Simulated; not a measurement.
Tc(SMe)(CO)5 (C₆H₃O₅STc), relaxed as a singlet with RKS r2SCAN-D4/def2-SVP, starting from the GFN2-xTB geometry. Force threshold 0.03 eV/Å.

In the def2 sets Tc takes a core potential; there is no spin–orbit coupling.

Start:

```xyz
16

Tc    0.3428    0.7409   -0.5074
S    -0.1936   -1.8000   -0.3290
C    -0.9215   -2.0834    1.3146
H    -0.1921   -1.8796    2.0943
H    -1.1932   -3.1358    1.3375
H    -1.8116   -1.4743    1.4512
C     0.7572    2.6371   -0.7055
O     1.0040    3.7499   -0.8178
C    -0.0189    0.4309   -2.4147
O    -0.2504    0.1492   -3.4896
C     0.6509    0.7420    1.4230
O     0.8194    0.6543    2.5463
C     2.1580    0.0339   -0.7725
O     3.1408   -0.5194   -0.9045
C    -1.5854    0.9112   -0.2056
O    -2.7064    0.8430   -0.0203
```

| step | energy (eV) | largest force component (eV/Å) | SCF passes |
| --- | --- | --- | --- |
| 1 | -29520.6085 | 1.100 | 22 |
| 2 | -29520.6853 | 0.668 | 23 |
| 3 | -29520.7192 | 0.338 | 23 |
| 4 (rejected) | -29520.7088 | 0.649 | 22 |
| 5 | -29520.7320 | 0.046 | 21 |
| 6 | -29520.7335 | 0.023 | 21 |
| 7 | -29520.7342 | 0.033 | 23 |
| 8 | -29520.7346 | 0.038 | 23 |
| 9 | -29520.7349 | 0.019 | 23 |
| 10 | -29520.7352 | 0.025 | 22 |
| 11 | -29520.7355 | 0.092 | 21 |
| 12 | -29520.7358 | 0.059 | 24 |
| 13 (rejected) | -29520.7357 | 0.046 | 24 |
| 14 | -29520.7361 | 0.017 | 25 |

Force components are those of the run's own axes.

End:

```
atom   x (Å)   y (Å)   z (Å)
 Tc1   0.367   0.658  -0.493
  S2  -0.096  -1.821  -0.290
  C3  -0.994  -2.058   1.279
  H4  -0.395  -1.774   2.159
  H5  -1.208  -3.136   1.349
  H6  -1.956  -1.520   1.305
  C7   0.729   2.550  -0.713
  O8   0.937   3.678  -0.832
  C9  -0.042   0.373  -2.427
 O10  -0.285   0.174  -3.526
 C11   0.733   0.690   1.460
 O12   0.946   0.671   2.585
 C13   2.245   0.062  -0.806
 O14   3.304  -0.336  -0.975
 C15  -1.580   0.870  -0.141
 O16  -2.705   0.918   0.064
```

By distances, no bond broke or formed. The bond that changes most is Tc1–S2, from 2.60 to 2.53 Å (atoms count from 1).

The force fell under the threshold at step 6, but the optimiser went on and released 0.003 eV more. No frequencies were taken in this run, so the end may be a saddle point.

Run time 55 s (6 threads of Intel Xeon on a shared host).
